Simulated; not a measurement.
Species: Hs3+. Configuration: [Rn] 5f14 6d4 7s1.

All-electron calculation, Dirac Kohn-Sham, PBE, spin-unpolarised, spherical densities, finite nucleus; open shells fill j = l - 1/2 first; Fermi nuclear charge, rms radius 5.97 fm (estimated from 0.836 A^(1/3) + 0.57 fm). Program: a radial shooting solver on a logarithmic mesh with Libxc functionals.

Energy parts (hartree):
total: -42859.3321
kinetic: 58843.2428
electron-nucleus: -116416.5094
Hartree: 15365.7192
exchange-correlation: -651.7848

Orbitals (lengths in bohr, moments of r in powers of bohr):
orbital  occ.  eigenvalue (hartree)       <r^4>      <r^2>
1s1/2       2             -6376.145   7.873e-08  0.0001601
2s1/2       2             -1273.471   9.692e-06   0.002289
2p1/2       2             -1238.603   5.157e-06   0.001497
2p3/2       4             -914.0358  0.00001385   0.002647
3s1/2       2             -338.2361   0.0003470    0.01503
3p1/2       2             -321.3782   0.0002824    0.01319
3p3/2       4             -243.5727   0.0005761    0.01917
3d3/2       4             -217.1195   0.0003495    0.01409
3d5/2       6             -203.2181   0.0004208    0.01562
4s1/2       2             -95.15693    0.006579    0.06781
4p1/2       2             -87.01861    0.006393    0.06607
4p3/2       4             -65.18710     0.01185    0.09053
4d3/2       4             -52.46939     0.01140    0.08657
4d5/2       6             -48.80858     0.01329    0.09368
4f5/2       6             -32.08001     0.01128    0.08149
4f7/2       8             -31.02020     0.01212    0.08465
5s1/2       2             -24.40321     0.09905     0.2669
5p1/2       2             -20.85220      0.1099     0.2790
5p3/2       4             -14.80458      0.2049     0.3808
5d3/2       4              -9.62336      0.2852     0.4395
5d5/2       6              -8.75040      0.3374     0.4776
6s1/2       2              -4.94173       1.954      1.176
6p1/2       2              -3.74523       2.747      1.378
5f5/2       6              -2.77772      0.9520     0.7364
5f7/2       8              -2.61246       1.063     0.7756
6p3/2       4              -2.61227       6.016      2.031
6d3/2       4              -1.28203       19.86      3.545
7s1/2       1              -1.21243       57.58      6.376
6d5/2       0              -1.19160       24.65      3.952

The highest occupied level is 7s1/2 at -32.992 eV. Summed over all electrons, <r^2> = 54.65 bohr^2, which gives a Langevin (diamagnetic) susceptibility term of -43.3 x 10^-6 cm^3/mol. For comparison, the ionisation energy in NIST's Atomic Spectra Database is 37.7 eV (semi-empirical). In exact Kohn-Sham theory the highest level is minus the ionisation energy, but local and semilocal functionals leave it too shallow, through self-interaction and a potential that decays too fast; potentials with the right tail come closer.

Beside tabulated values, note that spin-unpolarised runs miss the spin-polarisation part of the exchange energy of open shells.

The run behind this took 0.23 s on one thread (processor not recorded).
